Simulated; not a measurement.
Computed order of ionisation of manganese. At each step one electron was removed from each of the four highest sub-shells of the ion before, moves of one valence electron (up to charge 6) and the configuration listed by NIST were tried, and the lowest configuration was kept. Level of theory: Dirac Kohn-Sham, BLYP, spin-unpolarised, spherical densities, finite nucleus; Fermi nuclear charge, rms radius of each element as measured or else 0.836 A^(1/3) + 0.57 fm (a radial shooting solver on a logarithmic mesh with Libxc functionals). Sub-shells are occupied by j as written (lower j first in brackets).

species   lowest configuration found                                NIST configuration  margin to the next tried (eV)  IE (eV)  NIST IE (eV)       kind
Mn       [Ar] 3d(3/2: 4, 5/2: 2) 4s1  [Ar] 3d(3/2: 4, 5/2: 1) 4s2 lies 0.253 eV higher                          0.253    7.248         7.434       exp.
Mn+          [Ar] 3d(3/2: 4, 5/2: 2)  [Ar] 3d(3/2: 4, 5/2: 1) 4s1 lies 1.401 eV higher                          1.401   17.163        15.640       exp.
Mn2+         [Ar] 3d(3/2: 4, 5/2: 1)                                              same                          0.123   32.427         33.67       exp.
Mn3+         [Ar] 3d(3/2: 4, 5/2: 0)                                              same                          0.141   50.783          51.2  semi-emp.
Mn4+         [Ar] 3d(3/2: 3, 5/2: 0)                                              same                         20.693   71.469          72.4  semi-emp.
Mn5+         [Ar] 3d(3/2: 2, 5/2: 0)                                              same                         29.413   94.316         95.60       exp.
Mn6+         [Ar] 3d(3/2: 1, 5/2: 0)                                              same                         39.050   119.14        119.20       exp.
Mn7+                            [Ar]                                              same                         50.151   195.65         195.5  semi-emp.
Mn8+     [Ne] 3s2 3p(1/2: 2, 3/2: 3)                                              same                          1.684   223.08         221.9  semi-emp.
Mn9+     [Ne] 3s2 3p(1/2: 2, 3/2: 2)                                              same                          1.774   251.38         248.6  semi-emp.
Mn10+    [Ne] 3s2 3p(1/2: 2, 3/2: 1)                                              same                          1.867   280.49         286.1  semi-emp.
Mn11+    [Ne] 3s2 3p(1/2: 2, 3/2: 0)                                              same                          1.962   312.39           314  semi-emp.
Mn12+    [Ne] 3s2 3p(1/2: 1, 3/2: 0)                                              same                         31.730   343.06           344  semi-emp.
Mn13+                       [Ne] 3s2                                              same                         31.510   405.35         403.0  semi-emp.

Reference values: NIST Atomic Spectra Database (exp. = measured, semi-emp. = semi-empirical, theory = theoretical value adopted there). Spin polarisation and multiplet splitting are left out, so open shells lie too high by an amount that depends on their filling.

Beside tabulated values, note that spin-unpolarised runs miss the spin-polarisation part of the exchange energy of open shells.

Timing: 15 timed runs behind this took 0.03 to 0.08 s of wall time each (median 0.05 s), on one thread (processor not recorded).
